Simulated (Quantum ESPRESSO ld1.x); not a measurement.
Species: the californium ion Cf6+. Configuration: [Rn] 5f6. Method: scalar-relativistic Kohn-Sham, revPBE, spin-unpolarised, spherical densities, point nucleus; computed with ld1.x of Quantum ESPRESSO 7.5.

Normalised radial functions P(r) = r R(r), r in bohr:

```
   r/bohr * 5s, o 6d (the largest magnitude, 1.6, reaches the edge; | marks zero, & curves that meet)
0.0009406                             o  *
 0.001484                             o   *
  0.00236                             o    *
 0.003724                             o    *
 0.005875                             o    *
  0.00927                             o  *
  0.01463                            *o
  0.02326                       *     |o
   0.0367                     *       | o
   0.0579                             *  o
  0.09136                             |  o       *
   0.1441                             o*
   0.2292             *          o    |
   0.3617                            o|     *
   0.5707                             |      o                   *
   0.9004                             o          *
    1.421                o            |*
    2.241                 o           *
    3.565                          o  *
    5.624                             &
```

5s: eigenvalue -490.18 eV, 4 radial nodes at r = 0.0136, 0.0572, 0.149, 0.336 bohr, <r> = 0.588 bohr, 90 % of the charge inside 0.827 bohr. 6d (empty): eigenvalue -60.498 eV, 3 radial nodes at r = 0.142, 0.371, 0.910 bohr, <r> = 1.89 bohr, 90 % of the charge inside 2.71 bohr.

The run behind this took 0.94 s on one thread of Intel Xeon at 2.6 GHz. The host was shared with other jobs.
